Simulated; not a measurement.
Reaction (hydrogenolysis of a Ge–N bond): `C[N](C)[Ge][N](C)C` + H₂ → `C[N](C)[GeH]` + `CNC`

Program: an electronic-structure code. Geometries: PBE0-D4/def2-TZVP. ΔE: electronic, gas phase. CBS: MP2 limit from def2 TZ/QZ plus the TZ coupled-cluster correction, frozen cores. This one scheme is used for every species. DFT in def2-TZVPP. For Ge outer-core shells are correlated without core-valence functions, which leaves a few kJ/mol of doubt a bond. Scalar relativity is left out up to krypton. One conformer a species, not always the lowest.

`C[N](C)[Ge][N](C)C`:

Z-matrix (Å, degrees):
```
C
N 1 1.439
H 1 1.089 2 110.9
H 1 1.100 2 112.7 3 121.6
H 1 1.099 2 110.2 3 -119.1
C 2 1.441 1 113.0 3 168.1
Ge 2 1.845 1 129.3 3 -3.6
H 6 1.099 2 111.9 1 66.6
H 6 1.094 2 110.4 1 -173.8
H 6 1.099 2 111.6 1 -53.7
N 7 1.845 2 101.8 1 -27.0
C 11 1.441 7 117.2 2 161.5
C 11 1.439 7 129.3 2 -27.0
H 12 1.099 11 111.6 7 119.2
H 12 1.099 11 111.9 7 -120.5
H 12 1.094 11 110.4 7 -1.0
H 13 1.089 11 110.9 7 -3.7
H 13 1.100 11 112.7 7 117.8
H 13 1.099 11 110.2 7 -122.8
```

H₂:

Z-matrix (Å, degrees):
```
H
H 1 0.746
```

`C[N](C)[GeH]`:

Z-matrix (Å, degrees):
```
C
N 1 1.445
H 1 1.098 2 111.1
H 1 1.098 2 111.1 3 -119.5
H 1 1.091 2 110.5 3 120.2
C 2 1.443 1 112.4 3 59.6
Ge 2 1.823 1 119.9 3 -120.4
H 6 1.098 2 110.9 1 -59.9
H 6 1.088 2 110.3 1 179.6
H 6 1.098 2 110.9 1 59.1
H 7 1.602 2 93.2 1 -180.0
```

`CNC`:

```xyz
10

C     0.049    0.999    0.678
N     0.532    0.202   -0.425
C    -0.075   -1.109   -0.475
H     0.492    1.996    0.639
H     0.355    0.538    1.622
H    -1.049    1.109    0.706
H     0.370    0.688   -1.297
H     0.225   -1.682    0.407
H     0.278   -1.650   -1.356
H    -1.178   -1.092   -0.498
```

```json
{"level": "r2SCANh-D4", "ΔE (eV)": "0.30"}
{"level": "B2PLYP", "ΔE (eV)": "0.21"}
{"level": "PBE-QIDH", "ΔE (eV)": "0.24"}
{"level": "PBE0", "ΔE (eV)": "0.12"}
{"level": "r2SCAN0", "ΔE (eV)": "0.21"}
{"level": "LC-ωPBE", "ΔE (eV)": "0.13"}
{"level": "MP2/def2-SVP", "ΔE (eV)": "0.32"}
{"level": "SCS-MP2/def2-TZVPP", "ΔE (eV)": "0.32"}
```

(1) What does CCSD(T)/CBS give? (An estimate is asked.)

Largest T1 diagnostic among the species: 0.016.

Answers

(1) Computed: +0.31 eV. The listed levels differ from it by -0.01, -0.10, -0.07, -0.19, -0.10, -0.18, 0.01, 0.01 eV.

At CCSD(T), def2-SVP lies −0.12 eV from the extrapolated value and def2-TZVPP −0.02 eV. Leaving LDA and LC-ωPBE aside and taking each functional with its dispersion term where it has one, the values, not all of them listed here, spread over 0.21 eV, from B97M-V to revPBE-D4. LDA lies +0.18 eV from PBE without D4.

CCSD(T)/CBS has its own doubt, a few kJ/mol and more with outer-core shells, so smaller differences from it don't rank the levels.

Wall-clock times of runs on species here (2 to 19 atoms): revPBE-D4/def2-TZVPP single point (4 runs), 0.1 to 3.8 s each on 2 to 4 threads, plus one NVIDIA H100 GPU for one of the runs; CCSD(T)/def2-SVP single point (4 runs), 0.1 to 11 s each on 2 to 4 threads, plus one NVIDIA H100 GPU for one of the runs; LC-wPBE/def2-TZVPP single point (2 runs), 1.1 to 9 s each on 2 to 4 threads, plus one NVIDIA H100 GPU for one of the runs; PBE0-D4/def2-TZVP vibrational analysis (3 runs), 0.15 to 67 s each on 2 to 4 threads. They ran on AMD EPYC 7R13 or AMD EPYC 9R45 (where recorded). Some hosts and some GPUs were shared with other jobs. The program was a development build.
